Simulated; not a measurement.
The numbers below are computed, except where a source is named.
Ga II, 30 electrons, occupied as [Ar] 3d10 4s2.

Code: a radial shooting solver on a logarithmic mesh with Libxc functionals. Model: scalar-relativistic Kohn-Sham, PBE, spin-unpolarised, spherical densities, point nucleus.

Energy parts (hartree):
| part | energy |
|---|---|
| total | -1943.72879 |
| kinetic | 1976.79878 |
| electron-nucleus | -4675.16604 |
| Hartree | 829.92597 |
| exchange-correlation | -75.28751 |

Orbitals (lengths in bohr, moments of r in powers of bohr; <r^-3> diverges for s and p1/2; r(90%) holds 90 % of the orbital's charge):
| orbital | occ. | eigenvalue (hartree) | <1/r> | r(90%) | <r^-3> |
|---|---|---|---|---|---|
| 1s | 2 | -376.2509 | 31.30 | 0.0869 | - |
| 2s | 2 | -46.69347 | 6.846 | 0.337 | - |
| 2p | 6 | -40.68572 | 6.714 | 0.312 | 890.7 |
| 3s | 2 | -5.74784 | 2.184 | 0.976 | - |
| 3p | 6 | -3.93746 | 2.030 | 1.05 | 117.6 |
| 3d | 10 | -1.00776 | 1.651 | 1.39 | 11.70 |
| 4s | 2 | -0.60019 | 0.5873 | 3.33 | - |
| 4p | 0 | -0.33324 | 0.4489 | 4.39 | 5.546 |

The highest occupied level is 4s at -16.332 eV. For comparison, the ionisation energy in NIST's Atomic Spectra Database is 20.515 eV (measured). In exact Kohn-Sham theory the highest level is minus the ionisation energy, but local and semilocal functionals leave it too shallow, through self-interaction and a potential that decays too fast; potentials with the right tail come closer.

Run time: the run behind this took 0.07 s of wall time on one thread (processor not recorded).
